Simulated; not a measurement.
Computed with an electronic-structure code on PBE0-D4/def2-TZVP structures; ΔE is electronic, products minus reactants. CCSD(T)/CBS is the MP2 limit (def2-TZVPP, def2-QZVPP) plus CCSD(T) − MP2 in def2-TZVPP, frozen cores. DFT in def2-TZVPP. Each species was taken in one conformer, which may not be the lowest.

`CN[SiH](N)N` + `C[Si]C` → `CC[Si]C` + `N[SiH](N)N`  (formal exchange of groups at a C–N bond)

```json
{"level": "PBE", "ΔE (kcal/mol)": "-6.0"}
{"level": "HF/def2-TZVPP", "ΔE (kcal/mol)": "-5.5"}
```

(1) What does CCSD(T)/CBS give? (Best estimate.)

Largest T1 diagnostic among the species: 0.012.

Answers

(1) Computed: -7.0 kcal/mol. The listed levels differ from it by 1.0, 1.5 kcal/mol.

In def2-TZVPP, CCSD(T) changes the Hartree–Fock value by −1.1 kcal/mol (the triples alone add −0.1 kcal/mol) and MP2 changes it by −1.8 kcal/mol.

CCSD(T)/CBS has its own doubt, a few kJ/mol and more with outer-core shells, so smaller differences from it don't rank the levels.

Wall-clock times of runs on species here (9 to 14 atoms): PBE0-D4/def2-TZVPP single point (4 runs), 2.2 to 3.5 s each; CCSD(T)/def2-TZVPP single point (4 runs), 32 s to 4.9 min each. They ran on 2 to 4 threads of Arm Neoverse V1 (where recorded). Some hosts were shared with other jobs. The program was a development build.
